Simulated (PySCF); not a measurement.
Gas-phase reaction: SnCl4 + 2 Sn(OH)2 = 2 SnH2Cl2 + SnO + O3

Method: PySCF energies (xtb for GFN2) plus ideal-gas RRHO corrections (1 bar). † marks an energy on the PBE0/def2-TZVP geometry and frequencies; other levels use their own. CCSD(T) freezes the core. All species are closed-shell singlets. Sn: scalar-relativistic def2 core potential, no spin-orbit coupling. Sn(OH)2, SnH2Cl2: computed as isolated molecules; such fragments, hydroxides, amides, oligomers or adducts are transient or little studied in the gas. CCSD(T) isn't extrapolated to the basis-set limit. Strong static correlation: O3. Warning, large T1 diagnostic: O3, SnO (CCSD(T)/def2-TZVPP†).

```json
[
 {"level": "CCSD(T)/def2-TZVPP†", "ΔH°(298 K), kJ": "1057"},
 {"level": "GFN2-xTB", "ΔH°(298 K), kJ": "…"},
 {"level": "HF/def2-TZVP†", "ΔH°(298 K), kJ": "1239"},
 {"level": "M06-2X/def2-TZVP†", "ΔH°(298 K), kJ": "1183"},
 {"level": "PBE/def2-SVP", "ΔH°(298 K), kJ": "…"},
 {"level": "PBE0/def2-SVP†", "ΔH°(298 K), kJ": "1016"},
 {"level": "r2SCAN/def2-TZVP†", "ΔH°(298 K), kJ": "1043"},
 {"level": "LDA/def2-TZVP†", "ΔH°(298 K), kJ": "…"},
 {"level": "ωB97M-V/def2-TZVP†", "ΔH°(298 K), kJ": "…"}
]
```

Q: What belongs in the gaps?

A: 
- GFN2-xTB, ΔH°(298 K), kJ: 1103
- PBE/def2-SVP, ΔH°(298 K), kJ: 925
- LDA/def2-TZVP†, ΔH°(298 K), kJ: 1021
- ωB97M-V/def2-TZVP†, ΔH°(298 K), kJ: 1101
